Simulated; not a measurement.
The numbers below are computed, except where a source is named.
All-electron atom: Ho60+ in 1s1.75 2s2 2p3 3p0.25 (fractional occupations, a model configuration). Code: a radial shooting solver on a logarithmic mesh with Libxc functionals. Model: scalar-relativistic Kohn-Sham, PBE, spin-polarised, spherical densities, point nucleus; open shells are filled with parallel spins first (spin-orbit coupling, left out, can overturn this in heavy ions).

Unscreened Slater integrals over Kohn-Sham orbitals (hartree). They are taken over the spin-up orbitals. Empty in this configuration: 3s.

| integral | value |
|---|---|
| F0(3p,3p) | 4.6637 |
| F2(3p,3p) | 2.3254 |
| F0(3p,2p) | 6.1410 |
| F2(3p,2p) | 1.6399 |
| G0(3p,2p) | 0.64961 |
| G2(3p,2p) | 0.72908 |
| F0(3p,2s) | 5.9515 |
| G1(3p,2s) | 0.51979 |
| F0(3p,1s) | 7.1589 |
| G1(3p,1s) | 0.84833 |
| F0(3p,3s) | 4.5680 |
| G1(3p,3s) | 2.9190 |
| F0(2p,2p) | 12.202 |
| F2(2p,2p) | 5.8088 |
| F0(2p,2s) | 11.240 |
| G1(2p,2s) | 6.3611 |
| F0(2p,1s) | 16.542 |
| G1(2p,1s) | 3.2735 |
| F0(2p,3s) | 5.8670 |
| G1(2p,3s) | 0.63053 |
| F0(2s,2s) | 10.640 |
| F0(2s,1s) | 15.034 |
| G0(2s,1s) | 1.5648 |
| F0(2s,3s) | 5.7413 |
| G0(2s,3s) | 0.50765 |
| F0(1s,1s) | 45.872 |
| F0(1s,3s) | 6.8022 |
| G0(1s,3s) | 0.38194 |
| F0(3s,3s) | 4.4927 |

Derived for the open shells (J is the average intra-shell exchange parameter used in DFT+U). 2p: J = F2/5 = 1.162 hartree. 3p: J = F2/5 = 0.4651 hartree.

Cost: the calculation behind this took 0.08 s of wall time on one thread (processor not recorded).
